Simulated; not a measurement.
The technetium ion Tc3+, 40 electrons, occupied as [Kr] 4d4.

Method: Dirac Kohn-Sham, PBE, spin-unpolarised, spherical densities, point nucleus; open shells are shared between the two j in proportion to 2j + 1; speed of light set to 274.072 atomic units (2 times the physical value, a model run); computed with a radial shooting solver on a logarithmic mesh with Libxc functionals.

Energy parts (hartree):
total: -4223.64938
kinetic: 4260.78716
electron-nucleus: -10043.23416
Hartree: 1684.35632
exchange-correlation: -125.55870

Orbitals (lengths in bohr, moments of r in powers of bohr):
orbital  occ.  eigenvalue (hartree)      <r^4>  small-component weight
1s1/2       2             -752.6264  7.001e-06                6.04e-03
2s1/2       2             -106.9289   0.001311                1.23e-03
2p1/2       2             -98.78271  0.0008744                1.24e-03
2p3/2       4             -97.74410  0.0008998                1.23e-03
3s1/2       2             -19.51436    0.06545                3.32e-04
3p1/2       2             -16.35857    0.06724                3.19e-04
3p3/2       4             -16.18575    0.06884                3.16e-04
3d3/2       4             -10.44505    0.06907                2.89e-04
3d5/2       6             -10.40997    0.06961                2.88e-04
4s1/2       2              -3.69304      2.527                7.83e-05
4p1/2       2              -2.76339      3.671                6.71e-05
4p3/2       4              -2.73702      3.758                6.64e-05
4d3/2     1.6              -1.30577      12.49                4.09e-05
4d5/2     2.4              -1.30254      12.59                4.07e-05

The highest occupied level is 4d5/2 at -35.444 eV. The density falls to 0.001 e/bohr^3 at r = 3.26 bohr.

The run behind this needed 0.16 s on one thread (processor not recorded).
